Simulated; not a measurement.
Reaction (cleavage of the B–Si bond): `[SiH3]BCl` + `C[SeH]` → `C[Se]BCl` + SiH₄

Program: an electronic-structure code. Geometries: PBE0-D4/def2-TZVP. ΔE: electronic, gas phase. CCSD(T)/CBS adds triple-zeta CCSD(T) − MP2 to the extrapolated MP2 energy (def2 sets, frozen cores). This one scheme is used for every species. Functionals use def2-TZVPP. HSE06 is defined as in plane-wave codes. For Se outer-core shells are correlated without core-valence functions, which leaves a few kJ/mol of doubt a bond. Scalar relativity is left out up to krypton. Each species was taken in one conformer, which may not be the lowest.

`[SiH3]BCl`:

Z-matrix (Å, degrees):
```
Si
B 1 2.016
H 1 1.486 2 113.0
H 1 1.490 2 108.8 3 121.4
H 1 1.490 2 109.0 3 -121.5
Cl 2 1.739 1 121.6 3 -0.7
H 2 1.194 1 122.6 3 179.4
```

`C[SeH]`:

Z-matrix (Å, degrees):
```
C
Se 1 1.949
H 1 1.088 2 110.6
H 1 1.087 2 110.6 3 -123.3
H 1 1.089 2 106.0 3 118.4
H 2 1.468 1 95.4 3 61.7
```

`C[Se]BCl`:

Z-matrix (Å, degrees):
```
C
Se 1 1.951
H 1 1.088 2 108.7
H 1 1.088 2 109.0 3 120.2
H 1 1.088 2 108.7 3 -119.7
B 2 1.903 1 99.9 3 -120.1
Cl 6 1.746 2 119.7 1 -180.0
H 6 1.191 2 120.9 1 -0.0
```

SiH₄:

Z-matrix (Å, degrees):
```
Si
H 1 1.485
H 1 1.485 2 109.5
H 1 1.485 2 109.5 3 -120.0
H 1 1.485 2 109.5 3 120.0
```

| level | ΔE (kJ/mol) |
| --- | --- |
| LDA (SPW92) | -107.2 |
| r2SCAN-D4 | -107.1 |
| B97M-V | -103.0 |
| r2SCAN0-D4 | -105.9 |
| BLYP | -99.4 |
| HSE06 | -100.9 |
| CAM-B3LYP | -99.4 |
| HF/def2-TZVPP | -94.5 |

What does CCSD(T)/CBS give? (Estimate.)

The program gave: -105.9 kJ/mol. The listed levels differ from it by -1.3, -1.2, 2.9, 0.0, 6.5, 5.0, 6.5, 11.4 kJ/mol.

Largest T1 diagnostic among the species: 0.014.

The D4 term adds −3.2 kJ/mol with B3LYP and −1.7 kJ/mol with PBE0; it sums over pairs of atoms, weighted by their polarisabilities, and B3LYP, whose exchange is more repulsive, gets the larger term. Leaving LDA and LC-ωPBE aside and taking each functional with its dispersion term where it has one, the values, not all of them listed here, spread over 7.7 kJ/mol, from PBE-QIDH to ωB97X-V. LDA lies −6.0 kJ/mol from PBE without D4. In def2-TZVPP, CCSD(T) changes the Hartree–Fock value by −11.1 kJ/mol (the triples alone add −3.4 kJ/mol) and MP2 changes it by −22.4 kJ/mol.

B3LYP here is the variant with VWN-RPA as its local correlation; programs differ in this.

CCSD(T)/CBS has its own doubt, a few kJ/mol and more with outer-core shells, so smaller differences from it don't rank the levels.

Wall-clock times of runs on species here (5 to 8 atoms): PBE0-D4/def2-TZVPP single point (4 runs), 0.45 to 2.4 s each on 2 to 4 threads; r2SCAN0-D4/def2-TZVPP single point (4 runs), 1.1 to 3.9 s each on 2 to 4 threads; r2SCAN-D4/def2-TZVPP single point (4 runs), 1.2 to 3.8 s each on 2 to 4 threads; B97M-V/def2-TZVPP single point (4 runs), 2 to 7 s each on 2 to 4 threads; CCSD(T)/def2-TZVPP single point (4 runs), 1 to 75 s each on 2 to 4 threads, plus one NVIDIA H100 GPU for one of the runs; PBE0-D4/def2-TZVP vibrational analysis (4 runs), 9 to 91 s each on 2 to 4 threads. They ran on AMD EPYC 7R13 or Arm Neoverse V1 (where recorded). Some hosts and some GPUs were shared, so the times are rough. The program was a development build.
